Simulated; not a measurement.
The numbers below are computed, except where a source is named.
All-electron atom: Fm5+ in [Rn] 5f9. Level of theory: scalar-relativistic Kohn-Sham, SCAN, spin-polarised, spherical densities, finite nucleus; open shells are filled with parallel spins first (spin-orbit coupling, left out, can overturn this in heavy ions); meta-GGA in the generalised Kohn-Sham scheme; Fermi nuclear charge, rms radius 5.89 fm (estimated from 0.836 A^(1/3) + 0.57 fm) (a radial shooting solver on a logarithmic mesh with Libxc functionals). Some entries of the table are withheld. Estimate them.

| orbital | occ. | eigenvalue (hartree) | <r^2> (bohr^2) |
|---|---|---|---|
| 1s down | 1 | -5246.821 | 0.0002050 |
| 1s up | 1 | -5246.821 | 0.0002050 |
| 2s up | 1 | -1017.392 | 0.003024 |
| 2s down | 1 | -1017.389 | 0.003024 |
| 2p up | 3 | -818.1217 | 0.002844 |
| 2p down | 3 | -818.1195 | 0.002844 |
| 3s up | 1 | -266.0791 | 0.01940 |
| 3s down | 1 | -266.0533 | 0.01940 |
| 3p up | 3 | -211.6384 | 0.02160 |
| 3p down | 3 | -211.6082 | 0.02160 |
| 3d up | 5 | -170.2223 | 0.01816 |
| 3d down | 5 | -170.1945 | 0.01816 |
| 4s up | 1 | -73.14066 | 0.08795 |
| 4s down | 1 | -73.11949 | 0.08797 |
| 4p up | 3 | -55.37011 | 0.1051 |
| 4p down | 3 | -55.35167 | 0.1051 |
| 4d up | 5 | -39.51665 | 0.1138 |
| 4d down | 5 | -39.49376 | 0.1138 |
| 4f up | 7 | -23.54254 | 0.1078 |
| 4f down | 7 | -23.50556 | 0.1077 |
| 5s up | 1 | -18.79566 | 0.3597 |
| 5s down | 1 | -18.68318 | 0.3584 |
| 5p up | 3 | -13.11730 | 0.4609 |
| 5p down | 3 | -12.97775 | 0.4604 |
| 5d up | 5 | -7.65389 | 0.6129 |
| 5d down | 5 | -7.50448 | 0.6160 |
| 6s up | 1 | (1) | 1.630 |
| 6s down | 1 | (2) | 1.653 |
| 6p up | 3 | -3.08241 | 2.392 |
| 6p down | 3 | -3.04459 | 2.408 |
| 5f up | 7 | -2.61411 | 1.145 |
| 5f down | 2 | -2.47386 | 1.179 |

Answer. 
(1) 6s up eigenvalue (hartree): -4.50521
(2) 6s down eigenvalue (hartree): -4.46657

Run time: the calculation behind this took 0.33 s of wall time on one thread (processor not recorded).
